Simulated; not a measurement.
## Nudged elastic band run: Cl4FHOTa

input.yaml

```yaml
crystal:
  periodic: [false, false, false]
  atoms:
    - { symbol: Ta, position_ang: [0.19277, 0.121945, -0.116445] }
    - { symbol: F, position_ang: [1.343938, 1.628537, -0.002445] }
    - { symbol: Cl, position_ang: [0.917444, -0.231497, 2.292088] }
    - { symbol: O, position_ang: [0.336819, -0.036086, -1.969261] }
    - { symbol: H, position_ang: [0.59916, -0.539587, -2.758331] }
    - { symbol: Cl, position_ang: [-1.658818, 1.452295, 0.270897] }
    - { symbol: Cl, position_ang: [-1.017898, -1.883548, 0.130288] }
    - { symbol: Cl, position_ang: [2.342284, -1.222061, 0.246111] }
magnetization:
  spin_polarized: true
  initial_magnetization: 1
basis:
  gaussian: { orbitals: def2-SVP }
hamiltonian:
  xc: pbe
neb:
  order_check: false
  images: 9
  f_tol: 0.05
  max_iterations: 34
  final_atoms:
    - { symbol: Ta, position_ang: [-0.20166037, -0.0484957, 0.21018286] }
    - { symbol: F, position_ang: [1.72551891, 0.05349385, 0.36523604] }
    - { symbol: Cl, position_ang: [0.02152212, 0.29244229, 2.5502095] }
    - { symbol: O, position_ang: [0.20844838, -0.29924521, -1.60810715] }
    - { symbol: H, position_ang: [1.10107151, -0.31802707, -2.05291196] }
    - { symbol: Cl, position_ang: [-1.56594073, 1.76975596, -0.09775063] }
    - { symbol: Cl, position_ang: [-1.42356657, -1.97686083, 0.44077739] }
    - { symbol: Cl, position_ang: [3.19030576, -0.18306528, -1.71473404] }
  initial_path:
    images:
      - { positions_ang: [[0.19277, 0.121945, -0.116445], [1.343938, 1.628537, -0.002445], [0.917444, -0.231497, 2.292088], [0.336819, -0.036086, -1.969261], [0.59916, -0.539587, -2.758331], [-1.658818, 1.452295, 0.270897], [-1.017898, -1.883548, 0.130288], [2.342284, -1.222061, 0.246111]] }
      - { positions_ang: [[0.15023403, 0.08917654, -0.09751877], [1.50523822, 1.32170481, 0.02428509], [0.69760469, -0.23005692, 2.32089434], [0.29194467, -0.00741453, -1.98179796], [0.38950588, -0.55450057, -2.69890727], [-1.60577179, 1.56380941, 0.22471649], [-1.03537798, -1.95645102, 0.05283094], [2.66232128, -0.93626973, 0.24839913]] }
      - { positions_ang: [[0.10769806, 0.05640808, -0.07859255], [1.66653845, 1.01487262, 0.05101518], [0.47776538, -0.22861683, 2.34970068], [0.24707034, 0.02125694, -1.99433491], [0.17985175, -0.56941414, -2.63948354], [-1.55272558, 1.67532383, 0.17853598], [-1.05285795, -2.02935404, -0.02462612], [2.98235855, -0.65047847, 0.25068727]] }
      - { positions_ang: [[0.06516209, 0.02363963, -0.05966632], [1.82783867, 0.70804043, 0.07774527], [0.25792607, -0.22717675, 2.37850702], [0.20219601, 0.04992842, -2.00687187], [-0.02980237, -0.5843277, -2.5800598], [-1.49967936, 1.78683824, 0.13235547], [-1.07033793, -2.10225706, -0.10208317], [3.30239583, -0.3646872, 0.2529754]] }
      - { positions_ang: [[0.02262612, -0.00912883, -0.0407401], [1.9891389, 0.40120824, 0.10447536], [0.03808675, -0.22573667, 2.40731336], [0.15732168, 0.07859989, -2.01940882], [-0.2394565, -0.59924127, -2.52063607], [-1.44663315, 1.89835265, 0.08617496], [-1.0878179, -2.17516008, -0.17954023], [3.62243311, -0.07889593, 0.25526354]] }
      - { positions_ang: [[-0.01990985, -0.04189729, -0.02181387], [2.15043912, 0.09437606, 0.13120545], [-0.18175256, -0.22429658, 2.4361197], [0.11244734, 0.10727136, -2.03194578], [-0.44911062, -0.61415484, -2.46121234], [-1.39358694, 2.00986707, 0.03999445], [-1.10529788, -2.2480631, -0.25699729], [3.94247038, 0.20689533, 0.25755167]] }
      - { positions_ang: [[-0.05625995, -0.04321697, 0.02458548], [2.06545508, 0.08619962, 0.17801157], [-0.14109762, -0.12094881, 2.45893766], [0.13164755, 0.02596805, -1.94717805], [-0.1390742, -0.55492929, -2.37955226], [-1.4280577, 1.96184485, 0.01244544], [-1.16895162, -2.19382265, -0.11744235], [3.79203746, 0.12890321, -0.13690547]] }
      - { positions_ang: [[-0.09261006, -0.04453666, 0.07098482], [1.98047104, 0.07802317, 0.22481769], [-0.10044269, -0.01760104, 2.48175562], [0.15084776, -0.05533527, -1.86241033], [0.17096223, -0.49570373, -2.29789219], [-1.46252846, 1.91382262, -0.01510358], [-1.23260536, -2.13958219, 0.02211258], [3.64160453, 0.05091109, -0.53136261]] }
      - { positions_ang: [[-0.12896016, -0.04585634, 0.11738417], [1.895487, 0.06984673, 0.27162381], [-0.05978775, 0.08574674, 2.50457358], [0.17004796, -0.13663858, -1.7776426], [0.48099866, -0.43647818, -2.21623211], [-1.49699921, 1.8658004, -0.0426526], [-1.2962591, -2.08534174, 0.16166752], [3.49117161, -0.02708104, -0.92581976]] }
      - { positions_ang: [[-0.16531027, -0.04717602, 0.16378351], [1.81050296, 0.06167029, 0.31842992], [-0.01913282, 0.18909451, 2.52739154], [0.18924817, -0.2179419, -1.69287488], [0.79103508, -0.37725262, -2.13457203], [-1.53146997, 1.81777818, -0.07020161], [-1.35991284, -2.03110128, 0.30122245], [3.34073868, -0.10507316, -1.3202769]] }
      - { positions_ang: [[-0.20166037, -0.0484957, 0.21018286], [1.72551891, 0.05349385, 0.36523604], [0.02152212, 0.29244229, 2.5502095], [0.20844838, -0.29924521, -1.60810715], [1.10107151, -0.31802707, -2.05291196], [-1.56594073, 1.76975596, -0.09775063], [-1.42356657, -1.97686083, 0.44077739], [3.19030576, -0.18306528, -1.71473404]] }
```

Launched with:

```bash
$ dft run input.yaml --threads 4 --pin off --max-ram 5120MiB --backend cpu --events-out ev --progress --plain --runs-dir out
```

Output, in part (warnings, iteration lines, the closing report on the highest movable image, with atoms numbered from 0):

```
NEB end point (image 0): max|allowed force component| = 2.506e-2 eV/Å (the criterion of neb.relax_end_points is 1.000e-2)
NEB end point (image 10): max|allowed force component| = 2.184e-2 eV/Å (the criterion of neb.relax_end_points is 1.000e-2)
NEB iter   1: max|band force component| = 5.499e1 eV/Å  barrier→ = 10.8808 eV  barrier← = 10.1578 eV  Δτ_max = 0.2000 Å  (1422 SCF iters)
NEB iter   2: max|band force component| = 7.577e0 eV/Å  barrier→ = 2.5482 eV  barrier← = 1.8251 eV  Δτ_max = 0.1994 Å  (427 SCF iters)
NEB iter   3: max|band force component| = 4.574e0 eV/Å  barrier→ = 1.6822 eV  barrier← = 0.9592 eV  Δτ_max = 0.1965 Å  (411 SCF iters)
NEB iter   4: max|band force component| = 1.839e0 eV/Å  barrier→ = 1.3123 eV  barrier← = 0.5893 eV  Δτ_max = 0.2000 Å  (408 SCF iters)
NEB iter   5: max|band force component| = 6.537e-1 eV/Å  barrier→ = 1.1029 eV  barrier← = 0.3799 eV  Δτ_max = 0.0977 Å  (444 SCF iters)
NEB iter   6: max|band force component| = 7.545e-1 eV/Å  barrier→ = 1.0459 eV  barrier← = 0.3229 eV  Δτ_max = 0.0492 Å  (462 SCF iters)
NEB iter   7: max|band force component| = 2.163e-1 eV/Å  barrier→ = 1.0135 eV  barrier← = 0.2905 eV  CI = image 6  Δτ_max = 0.0983 Å  (447 SCF iters)
NEB iter   8: max|band force component| = 1.988e-1 eV/Å  barrier→ = 0.9985 eV  barrier← = 0.2755 eV  CI = image 6  Δτ_max = 0.0985 Å  (465 SCF iters)
NEB iter   9: max|band force component| = 1.455e-1 eV/Å  barrier→ = 0.9915 eV  barrier← = 0.2685 eV  CI = image 6  Δτ_max = 0.0986 Å  (500 SCF iters)
NEB iter  10: max|band force component| = 1.027e-1 eV/Å  barrier→ = 0.9865 eV  barrier← = 0.2635 eV  CI = image 6  Δτ_max = 0.0986 Å  (516 SCF iters)
NEB iter  11: max|band force component| = 1.152e-1 eV/Å  barrier→ = 0.9816 eV  barrier← = 0.2586 eV  CI = image 6  Δτ_max = 0.0495 Å  (579 SCF iters)
NEB iter  12: max|band force component| = 2.169e-1 eV/Å  barrier→ = 0.9788 eV  barrier← = 0.2558 eV  CI = image 6  Δτ_max = 0.0246 Å  (546 SCF iters)
NEB iter  13: max|band force component| = 7.767e-2 eV/Å  barrier→ = 0.9776 eV  barrier← = 0.2545 eV  CI = image 6  Δτ_max = 0.0493 Å  (535 SCF iters)
NEB iter  14: max|band force component| = 1.223e-1 eV/Å  barrier→ = 0.9743 eV  barrier← = 0.2512 eV  CI = image 6  Δτ_max = 0.0246 Å  (525 SCF iters)
NEB iter  15: max|band force component| = 1.011e-1 eV/Å  barrier→ = 0.9727 eV  barrier← = 0.2497 eV  CI = image 6  Δτ_max = 0.0246 Å  (501 SCF iters)
NEB iter  16: max|band force component| = 8.203e-2 eV/Å  barrier→ = 0.9712 eV  barrier← = 0.2482 eV  CI = image 6  Δτ_max = 0.0246 Å  (492 SCF iters)
NEB iter  17: max|band force component| = 5.039e-2 eV/Å  barrier→ = 0.9696 eV  barrier← = 0.2466 eV  CI = image 6  Δτ_max = 0.0246 Å  (483 SCF iters)
NEB iter  18: max|band force component| = 6.810e-2 eV/Å  barrier→ = 0.9680 eV  barrier← = 0.2450 eV  CI = image 6  Δτ_max = 0.0123 Å  (480 SCF iters)
NEB iter  19: max|band force component| = 6.555e-2 eV/Å  barrier→ = 0.9672 eV  barrier← = 0.2442 eV  CI = image 6  Δτ_max = 0.0123 Å  (501 SCF iters)
NEB iter  20: max|band force component| = 6.123e-2 eV/Å  barrier→ = 0.9664 eV  barrier← = 0.2434 eV  CI = image 6  Δτ_max = 0.0123 Å  (489 SCF iters)
NEB iter  21: max|band force component| = 4.309e-2 eV/Å  barrier→ = 0.9656 eV  barrier← = 0.2426 eV  CI = image 6  Δτ_max = 0.0000 Å  (2144 SCF iters)
Total energy: -56385.61623521 eV, -2072.1331771006 hartree
Atom 0 at    -0.178567     0.044371     0.063664 Å, force     0.001319    -0.001451    -0.015598 eV/Å
Atom 1 at     1.650351     0.537426     0.143108 Å, force     0.019494     0.014208     0.013647 eV/Å
Atom 2 at    -0.017487    -0.191610     2.397107 Å, force    -0.006461     0.009595     0.004027 eV/Å
Atom 3 at     0.013816    -0.095653    -1.809622 Å, force     0.009664    -0.040874     0.012427 eV/Å
Atom 4 at     0.233264    -0.544627    -2.642994 Å, force    -0.003105     0.040071     0.001746 eV/Å
Atom 5 at    -1.655510     1.793763     0.079816 Å, force    -0.011500    -0.004463    -0.004972 eV/Å
Atom 6 at    -1.212015    -2.046331     0.028965 Å, force     0.016855     0.000867     0.000805 eV/Å
Atom 7 at     4.221846    -0.207341    -0.167142 Å, force    -0.026266    -0.017953    -0.012082 eV/Å
Dipole moment:    -0.144677    -0.054785    -0.642330 e Å
```

The forces met the threshold. A vibrational analysis at the climbing image gives no mode beyond 40i cm⁻¹: the surface is too flat there to confirm a saddle point.

Final band (atoms are numbered from 1 in the order of the input):

```json
{"image": "0", "path coordinate (Å)": "0.00", "energy (kJ/mol)": "0.0", "Ta1–Cl8 (Å)": "2.56"}
{"image": "1", "path coordinate (Å)": "0.65", "energy (kJ/mol)": "27.4", "Ta1–Cl8 (Å)": "2.66"}
{"image": "2", "path coordinate (Å)": "1.29", "energy (kJ/mol)": "71.8", "Ta1–Cl8 (Å)": "3.07"}
{"image": "3", "path coordinate (Å)": "1.94", "energy (kJ/mol)": "84.9", "Ta1–Cl8 (Å)": "3.67"}
{"image": "4", "path coordinate (Å)": "2.58", "energy (kJ/mol)": "90.1", "Ta1–Cl8 (Å)": "4.13"}
{"image": "5", "path coordinate (Å)": "3.22", "energy (kJ/mol)": "93.0", "Ta1–Cl8 (Å)": "4.44"}
{"image": "6", "path coordinate (Å)": "3.86", "energy (kJ/mol)": "93.2", "Ta1–Cl8 (Å)": "4.41"}
{"image": "7", "path coordinate (Å)": "4.47", "energy (kJ/mol)": "90.8", "Ta1–Cl8 (Å)": "4.31"}
{"image": "8", "path coordinate (Å)": "5.08", "energy (kJ/mol)": "86.4", "Ta1–Cl8 (Å)": "4.12"}
{"image": "9", "path coordinate (Å)": "5.70", "energy (kJ/mol)": "76.6", "Ta1–Cl8 (Å)": "3.95"}
{"image": "10", "path coordinate (Å)": "6.32", "energy (kJ/mol)": "69.8", "Ta1–Cl8 (Å)": "3.90"}
```

Time of the run: 17 min on 4 threads of Arm Neoverse V2, on a shared host, peak memory 0.43 GiB.
